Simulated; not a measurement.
Ideal-gas functions of CH$_{4}$ClFGe, SMILES `[CH3][GeH]([F])[Cl]` at 400 K and 1 bar, from a frequency run at PBE0-D4/def2-TZVP.

Molar mass 143.1 g/mol, point group C1 (symmetry number 1), electronic degeneracy 1, moments of inertia 97.41, 180.326, 236.78 u Å². Harmonic wavenumbers (cm⁻¹, unscaled): 113, 159, 195, 209, 430, 627, 669, 694, 721, 824, 852, 1269, 1445, 1447, 2185, 3070, 3166, 3172.

Use S(trans) = R[1.5 ln M + 2.5 ln T − 1.1517]; rotational temperatures θ = 24.2544 K / I; S(rot) = R[ln(√π/σ · √(T³/θAθBθC)) + 1.5]; for each mode x = 1.438777 ν̃/T, S = R[x/(eˣ − 1) − ln(1 − e⁻ˣ)] and H = RT x/(eˣ − 1); 1 cm⁻¹ = 0.0119627 kJ/mol; R = 8.31446 J/(mol·K).

**Question.** By hand: the entropy, in J/(mol·K).

**Answer.** Translation 176.9. Rotation: θ = 0.249, 0.1345, 0.1024 K, giving 115.5. Vibration, mode by mode: 15.86, 13.07, 11.43, 10.88, 5.47, 3.12, 2.77, 2.58, 2.39, 1.78, 1.64, 0.49, 0.29, 0.28, 0.03, 0.00, 0.00, 0.00, in all 72.1. Electronic 0.0. Sum 364.5 J/(mol·K).

**Question.** By hand: H − E and G − E in kJ/mol, counted from the electronic energy.

**Answer.** Zero-point energy ½ × 21247 × 0.0119627 = 127.1; thermal vibration 15.6; translation, rotation and pV give 4 RT = 13.3. H − E = 156.0 kJ/mol, and G − E = 156.0 − 400 × 364.5/1000 = 10.2 kJ/mol.

Vibration gives 20 % of the entropy, 15.9 J/(mol·K) of it from the mode under 150 cm⁻¹: soft modes count most, and the harmonic formula is weakest for them. The sum counts one conformer and one mirror image; others add a mixing term.

Wall-clock times of runs on this molecule (8 atoms): PBE0-D4/def2-TZVP relaxation, 19 s; PBE0-D4/def2-TZVP vibrational analysis, 97 s. They ran on 4 threads (processor not recorded). The program was a development build.
